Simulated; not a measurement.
Reactions of `[CH3][Ge]([SiH3])([Cl])[Cl]`.

Gas-phase electronic energies from the program, PBE0-D4/def2-TZVP geometries. CCSD(T)/CBS adds triple-zeta CCSD(T) − MP2 to the extrapolated MP2 energy (def2 sets, frozen cores). This one scheme is used for every species, atoms too. For atomizations the MP2-based limit and the directly extrapolated one differ by several kJ/mol either way, and by 10 to 25 for some Ge, Se and Sn compounds, so smaller differences from it don't rank the levels. Double bonds are as drawn, so ΔE can hold a change between cis and trans. DFT in def2-TZVPP. Open shells (•) are unrestricted, without spin–orbit coupling. Spin–orbit coupling would lower the free atoms: a little for C, Cl, Si; clearly for Ge. For Ge, Se outer-core shells are correlated without core-valence functions, so the limit isn't a true one: a few kJ/mol of doubt a bond, and 10 to 20 or more in all where bonds break to atoms. Scalar relativity is left out up to krypton. Each species was taken in one conformer, which may not be the lowest.

| reaction | CCSD(T)/CBS(def2) (kcal/mol) |
| --- | --- |
| `[CH3][Ge]([SiH3])([Cl])[Cl]` + HCl → `[SiH3][Ge]([Cl])([Cl])[Cl]` + CH₄ | -17.9 |
| `[CH3][Ge]([SiH3])([Cl])[Cl]` + H–F → `[CH3][Ge]([F])([SiH3])[Cl]` + HCl | 4.2 |
| `[CH3][Ge]([SiH3])([Cl])[Cl]` + NH₃ → `[CH3][Ge]([NH2])([Cl])[Cl]` + SiH₄ | ? |
| `[CH3][Ge]([SiH3])([Cl])[Cl]` + `C/N=C\N` → `C/N=C/N[SiH3]` + `[CH3][GeH]([Cl])[Cl]` | -9.8 |
| `[CH3][Ge]([SiH3])([Cl])[Cl]` + `O[SiH2][SiH](O)Cl` → `[SiH3][Ge]([Cl])([Cl])[Cl]` + `C[SiH](O)[SiH2]O` | 8.6 |
| `[CH3][Ge]([SiH3])([Cl])[Cl]` + H₂S → `[CH3][Ge]([SH])([Cl])[Cl]` + SiH₄ | ? |
| `[CH3][Ge]([SiH3])([Cl])[Cl]` + H₂ → `[CH3][GeH]([Cl])[Cl]` + SiH₄ | 0.5 |
| `[CH3][Ge]([SiH3])([Cl])[Cl]` + `ClB[SeH]` → `[SiH3]B(Cl)[SeH]` + `[CH3][GeH]([Cl])[Cl]` | 7.6 |
| `[CH3][Ge]([SiH3])([Cl])[Cl]` → C• + 2 Cl• + Ge• + 6 H• + Si• | ? |
| `[CH3][Ge]([SiH3])([Cl])[Cl]` → `[Cl][Ge][Cl]` + `C[SiH3]` | 17.5 |

Problem. Fill in the missing values. (Best estimate.)

Solution. The program gave: `[CH3][Ge]([SiH3])([Cl])[Cl]` + NH₃ → `[CH3][Ge]([NH2])([Cl])[Cl]` + SiH₄: +1.6 kcal/mol; `[CH3][Ge]([SiH3])([Cl])[Cl]` + H₂S → `[CH3][Ge]([SH])([Cl])[Cl]` + SiH₄: -7.1 kcal/mol; `[CH3][Ge]([SiH3])([Cl])[Cl]` → C• + 2 Cl• + Ge• + 6 H• + Si•: +840.7 kcal/mol.

Largest T1 diagnostic: 0.013, for `[SiH3]B(Cl)[SeH]`.

Wall times of runs on species here (2 to 13 atoms): PBE0-D4/def2-TZVPP single point (21 runs), 0.05 to 5.5 s each on 2 to 4 threads, plus one NVIDIA H100 GPU for 2 of the runs; CCSD(T)/def2-TZVPP single point (21 runs), 0.1 s to 4.4 min each on 2 to 4 threads, plus one NVIDIA H100 GPU for 2 of the runs; PBE0-D4/def2-TZVP relaxation (21 runs), 0.15 to 85 s each on 2 to 4 threads, plus one NVIDIA H100 GPU for 2 of the runs; PBE0-D4/def2-TZVP vibrational analysis (17 runs), 0.15 s to 3 min each on 2 to 4 threads, plus one NVIDIA H100 GPU for 2 of the runs. They ran on various AMD EPYC, Arm Neoverse and Intel Xeon processors (where recorded). Some hosts and some GPUs were shared, and the program was a development build.
